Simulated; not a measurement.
Species: C III. Configuration: [He] 2s1.5 2p0.5 (fractional occupations, a model configuration).

Calculated with a radial shooting solver on a logarithmic mesh with Libxc functionals: non-relativistic Kohn-Sham, BLYP, spin-polarised, spherical densities, point nucleus; open shells are filled with parallel spins first.

Energy parts (Ry):
total: -72.76331
kinetic: 72.60331
electron-nucleus: -160.69651
Hartree: 24.18721
exchange-correlation: -8.85732

Orbitals (lengths in bohr, moments of r in powers of bohr; r(90%) holds 90 % of the orbital's charge):
orbital  occ.  eigenvalue (Ry)     <r>  r(90%)
1s up       1        -22.70498  0.2703   0.485
1s down     1        -22.65256  0.2702   0.485
2s up       1         -3.02366   1.354    2.10
2s down   0.5         -2.83806   1.380    2.15
2p up     0.5         -2.39462   1.309    2.14
2p down     0         -2.22299   1.339    2.21

The highest occupied level is 2p up at -32.580 eV. Spin moment in Bohr magnetons: 1. The density falls to 0.001 e/bohr^3 at r = 2.81 bohr. Virial ratio -V/T = 2.00220.

Cost: the calculation behind this took 0.08 s (wall time) on one thread (processor not recorded).
